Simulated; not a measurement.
System: H$_{3}$BO$_{3}$, charge 0, singlet. H3BO3 (boric acid, SMILES OB(O)O).
B3LYP-D3(BJ)/def2-TZVP local minimum from the program, the planar Cs conformer with two OH hydrogens facing each other, which lies above the C3h ground-state conformer:
```
B
O 1 1.3634
H 2 0.9616 1 112.25
O 1 1.3703 2 116.47 3 -180.00
H 4 0.9592 1 115.85 2 -180.00
O 1 1.3801 2 118.33 3 0.00
H 6 0.9598 1 116.32 2 -180.00
```
Charge 0, spin multiplicity 1.

Total energies in hartree. Radicals and triplets start from unrestricted determinants; spin-orbit coupling is neglected. Correlated methods leave the cores frozen. No relativity. Where a partner has so few electrons that a lower coupled-cluster level is exact, that level stands in.

```csv
species,HF/cc-pVTZ,CCSD(T)/cc-pVTZ,HF/cc-pVQZ,CCSD(T)/cc-pVQZ,CCSD(T)/cc-pVDZ,CCSDT(Q)/cc-pVDZ
"1: H3BO3 (boric acid, SMILES OB(O)O)",-251.29344,-252.14966,-251.31385,-252.23139,-251.87753,-251.87977
2: O (triplet),-74.81176,-74.97396,-74.81729,-74.99357,-74.90995,-74.91013
3: B (doublet),-24.53207,-24.59810,-24.53297,-24.60084,-24.58941,-24.58977
4: H (doublet),-0.49981,-0.49981,-0.49995,-0.49995,-0.49928,-0.49928
```

### Question
Work out the enthalpy of formation at 298 K (by atomisation, with harmonic B3LYP-D3(BJ) thermal terms and the atoms' measured values of the G2/97 table; no spin-orbit terms) in kJ/mol: take Hartree-Fock from cc-pVQZ, extrapolate the CCSD(T) correlation energy as X^-3 (X = 3, 4), and add CCSDT(Q) - CCSD(T) in cc-pVDZ. The further terms named in the bracket sum to +0.78945 hartree. 1 hartree = 2625.5 kJ/mol.

### Answer

Species 1: correlation (64·(-0.91754) - 27·(-0.85622))/37 = -0.96229; step -0.00224; E1 = -251.31385 + (-0.96229) + (-0.00224) = -252.27838
Species 2: correlation (64·(-0.17628) - 27·(-0.16220))/37 = -0.18655; step -0.00018; E2 = -74.81729 + (-0.18655) + (-0.00018) = -75.00402
Species 3: correlation (64·(-0.06787) - 27·(-0.06603))/37 = -0.06921; step -0.00036; E3 = -24.53297 + (-0.06921) + (-0.00036) = -24.60254
Species 4: correlation (64·(0.00000) - 27·(0.00000))/37 = 0.00000; step +0.00000; E4 = -0.49995 + (0.00000) + (+0.00000) = -0.49995
+1·E1 -3·E2 -1·E3 -3·E4 +0.78945 = -0.37448 hartree = -983.2 kJ/mol. Measured: -237.6 kcal/mol, -994.1 kJ/mol (CRC Handbook, as tabulated in the package chemicals); atomic spin-orbit terms, which the calculations lack, would raise the computed values. The composite differs from it by +10.9 kJ/mol; core, relativistic and spin-orbit terms are not in it. The computed value is for the Cs conformer, whereas the gas is mostly the lower C3h conformer; this raises the computed value, so the gap is not the method's error alone. The tabulated value was not checked at its source.
